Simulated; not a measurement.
# C2H7BSi+: structure from calculated spectroscopic constants

These gas-phase data were calculated for one isomer of C2H7BSi+ at B3LYP-D3(BJ)/def2-SVP (harmonic, unscaled wavenumbers; equilibrium rotational constants with average atomic masses):

* rotational constants: 17.7, 2.421, 2.19 GHz
* all wavenumbers above 1500 cm⁻¹: 3157, 3115, 3092, 3051, 3028, 2972, 2295

Candidates:

(1) the doublet with the links of `B[CH][SiH+]C`
(2) the doublet with the links of `C[B][SiH+]C`

Question: Assign the data to one candidate and say why.

Answer: Candidate (2). No mode falls between 2350 and 2900 cm⁻¹, where the B–H stretch of (1) would stand.

The same quantities for all candidates:

```
     rotational constants (GHz)               wavenumbers above 1500 cm⁻¹  E above the lowest, B3LYP-D3(BJ)/def2-SVP (kcal/mol)
(1)          22.93, 2.728, 2.53  3154, 3096, 3094, 3016, 2619, 2535, 2315                                                  12.0
(2)           17.7, 2.421, 2.19  3157, 3115, 3092, 3051, 3028, 2972, 2295                                                   0.0
```

Harmonic stretches to hydrogen usually lie a few per cent above observed fundamentals. Each candidate is one conformer. Open shells are spin-unrestricted. Programs: an electronic-structure code.

Run times: 4 timed runs behind this (inputs of 11 atoms) needed 54 s to 2.3 min of wall time each, on 2 threads of Arm Neoverse V1. Launch command: `dft run input.yaml --threads 2 --pin off --max-ram 4350MiB --events-out events.jsonl --progress --plain --runs-dir runs`. The hosts were shared, and the program was a development build.
